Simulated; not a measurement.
Ne, configuration [He] 2p6 3s2 (not the ground configuration).

All-electron calculation, non-relativistic Kohn-Sham, LDA (Slater exchange, Perdew-Wang correlation), spin-polarised, spherical densities, point nucleus. Program: a radial shooting solver on a logarithmic mesh with Libxc functionals.

Energy parts (hartree):
part                      energy
total                 -124.90155
kinetic                124.45317
electron-nucleus      -295.77318
Hartree                 57.13714
exchange-correlation   -10.71867

Orbitals (lengths in bohr, moments of r in powers of bohr; r(90%) holds 90 % of the orbital's charge):
| orbital | occ. | eigenvalue (hartree) | <r^2> | r(90%) | <1/r> |
|---|---|---|---|---|---|
| 1s | 2 | -31.42268 | 0.03399 | 0.284 | 9.570 |
| 2s | 0 | -2.17586 | 0.8535 | 1.34 | 1.731 |
| 2p | 6 | -1.33692 | 0.8814 | 1.41 | 1.609 |
| 3s | 2 | -0.16047 | 13.85 | 5.29 | 0.3903 |
| 3p | 0 | -0.05695 | 25.60 | 7.29 | 0.2865 |

The highest occupied level is 3s at -4.367 eV. The configuration is held as typed, so some empty levels lie below it. The electron density at the nucleus is 585.4 e/bohr^3. Summed over all electrons, <r^2> = 33.06 bohr^2, which gives a Langevin (diamagnetic) susceptibility term of -26.2 x 10^-6 cm^3/mol.

The calculation behind this needed 0.08 s (wall time) on one thread (processor not recorded).
